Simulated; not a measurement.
Geometry optimisation, UHF/def2-SVP.

Input:

```yaml
crystal:
  periodic: [false, false, false]
  atoms:
    - { symbol: Sn, position_ang: [0.008784, 0.010621, -0.077502] }
    - { symbol: Cl, position_ang: [-0.004613, 0.011637, 2.302472] }
    - { symbol: Cl, position_ang: [2.182414, 0.002323, -0.848359] }
    - { symbol: Cl, position_ang: [-1.085759, 1.89909, -0.830299] }
    - { symbol: O, position_ang: [-0.888768, -1.583963, -0.686878] }
    - { symbol: H, position_ang: [-1.397354, -2.067149, -0.052879] }
    - { symbol: O, position_ang: [0.001285, 0.022274, 5.10418] }
    - { symbol: H, position_ang: [-0.493889, -0.793733, 5.048365] }
magnetization:
  spin_polarized: true
  initial_magnetization: 1
basis:
  gaussian: { orbitals: def2-SVP }
hamiltonian:
  xc: hf
relax:
  f_tol: 0.03
  max_steps: 50
```

Run as:

```bash
$ dft run input.yaml --threads 4 --pin off --max-ram 5120MiB --backend cpu --events-out ev --progress --plain --runs-dir out
```

Question: Where does it end, and by what steps?

Answer: It did not converge within its limit. After 49 steps the energy has fallen by 0.365 eV; O7 moved furthest, 2.23 Å.

| step | energy less start (eV) | largest force component (eV/Å) | accepted |
| --- | --- | --- | --- |
| 0 | 0.0000 | 1.212 | yes |
| 2 | -0.0942 | 0.713 | yes |
| 4 | -0.1029 | 0.492 | yes |
| 6 | -0.1116 | 0.495 | yes |
| 8 | -0.1255 | 0.123 | yes |
| 10 | 0.1281 | 4.127 | no |
| 12 | -0.1380 | 0.040 | yes |
| 14 | -0.1407 | 0.038 | yes |
| 16 | -0.1421 | 0.065 | yes |
| 18 | -0.1445 | 0.183 | yes |
| 20 | -0.1485 | 0.285 | yes |
| 22 | -0.1520 | 0.709 | yes |
| 24 | -0.1566 | 0.086 | yes |
| 26 | -0.1613 | 0.177 | yes |
| 28 | -0.1669 | 0.234 | yes |
| 30 | -0.1685 | 0.200 | yes |
| 32 | -0.1694 | 0.321 | no |
| 34 | -0.1733 | 0.224 | yes |
| 36 | -0.1772 | 0.628 | no |
| 38 | -0.1829 | 0.322 | yes |
| 40 | -0.1687 | 1.336 | no |
| 42 | -0.2084 | 0.169 | yes |
| 44 | -0.2370 | 0.909 | yes |
| 46 | -0.3373 | 0.641 | yes |
| 48 | -0.3456 | 1.220 | no |
| 49 | -0.3650 | 0.375 | yes |

```xyz
8
Properties=species:S:1:pos:R:3
Sn 0.103 0.125 0.173
Cl 0.750 1.259 2.111
Cl 1.978 -0.273 -1.114
Cl -1.363 1.476 -0.997
O -0.721 -1.541 0.661
H -0.959 -1.652 1.577
O -1.040 -1.297 3.644
H -0.425 -0.596 3.905
```

Time of the run: 4.2 min on 4 threads of Arm Neoverse V2, with other jobs on the host, peak memory 0.63 GiB.
